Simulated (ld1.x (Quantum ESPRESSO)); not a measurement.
Pseudopotential generation for astatine: TM, PBE, scalar-relativistic.

ld1.x (Quantum ESPRESSO) 7.5 input, shortened:

```
&input
   title='At', zed=85., rel=1, dft='PBE', iswitch=3,
   config='[Xe] 4f14 5d10 6s2 6p5 6d-2'
 /
 &inputp
   pseudotype=2, tm=.true., lloc=0,
   nlcc=.true.
 /
3
6P  2  1   5.00   0.00  2.05  2.05  0.0
6D  3  2  -2.00   0.20  1.95  1.95  0.0
6S  1  0   2.00   0.00  1.40  1.40  0.0
 &test
   configts(1)='6s2 6p5'
 /
```

- Cutoffs needed: 70 Ry and 180 Ry (the cutoffs (Ry, on a coarse ladder) from which the occupation-weighted sum of valence levels, in a spherical-Bessel basis at the reference potential, stays within 10 and 1 mRy of its value at 400 Ry)
- Ghost test: ghost state, extra bound levels that the all-electron valence spectrum of the same l lacks: d at -72.9 eV; a true bound ghost makes a file unfit for plane-wave use (spherical-Bessel basis up to 400 Ry, 20 bohr box)
- Largest excitation error: -276 meV (all-electron minus pseudo) for 6s2 6p1, out of 7 test configurations

Cost: the run behind this took 1.3 s on one thread (processor not recorded).
